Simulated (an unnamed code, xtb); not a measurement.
One start relaxed at several levels (xtb for GFN2-xTB, else the unnamed code in def2-TZVP; the unnamed code runs unrestricted): TiCl2(OSiH3), ligands placed rigidly round Ti1: trigonal planar.

```xyz
8

Ti    -1.4953     0.8851     0.1629
Cl    -1.6071     2.4427    -1.2668
Cl    -3.1801     0.4224     1.3576
O     -0.0455     0.0019     0.3522
Si     1.3126    -0.7854    -0.0649
H      0.9247    -1.8674    -0.9865
H      1.9102    -1.3103     1.1695
H      2.1804     0.2110    -0.7238
```
Charge 0, spin multiplicity 2.

Bonds are judged by distance (1.2 times the sum of covalent radii, 1.32 for bridging hydrogen, 1.5 where pieces are held stiffly; atoms across a flat four-ring of two O, N, S or halogen bridges, and doubly bridged s-block atoms, are not joined).

The multiplicity alone is fixed; the levels may sit in different spatial states.

| level | first stationary point | lowering from it (kcal/mol) | final structure | point group | Cl–Ti bonds (Å) | O–Si bonds (Å) | O–Ti bonds (Å) | lowest mode (cm⁻¹) | rough cost (core-s, shared machine) |
|---|---|---|---|---|---|---|---|---|---|
| GFN2-xTB | very flat minimum (lowest mode 12 cm⁻¹; its symmetry is not resolved) | 0.0 | same bonds, trigonal planar | C1 | 2.116 | 1.624 | 1.705 | 12 | - |
| PBE | very flat minimum (lowest mode 3 cm⁻¹; its symmetry is not resolved) | 0.0 | same bonds, trigonal planar | C1 | 2.215 | 1.670 | 1.788 | 3 | 200 |
| PBE0 | very flat minimum (lowest mode 4 cm⁻¹; its symmetry is not resolved) | 0.0 | same bonds, trigonal planar | C1 | [?] | [?] | [?] | 4 | 500 |

Problem. Estimate the withheld PBE0 entries.

Solution. 
- PBE0, Cl–Ti bonds (Å): 2.211
- PBE0, O–Si bonds (Å): 1.652
- PBE0, O–Ti bonds (Å): 1.777

The multiplicity was held at 2; other spin states were not compared, and one may lie lower.
GFN2-xTB: Another start of this set ends 1.17 kcal/mol lower at this level (largest angles at Ti of 121° and 121°, four-coordinate only in that a Ti···Si contact counts as a bond by distance; Cs).
GFN2-xTB: This xTB method has no spin polarisation; the multiplicity only sets the occupations.
PBE, PBE0: At the end point <S²> = 0.75.
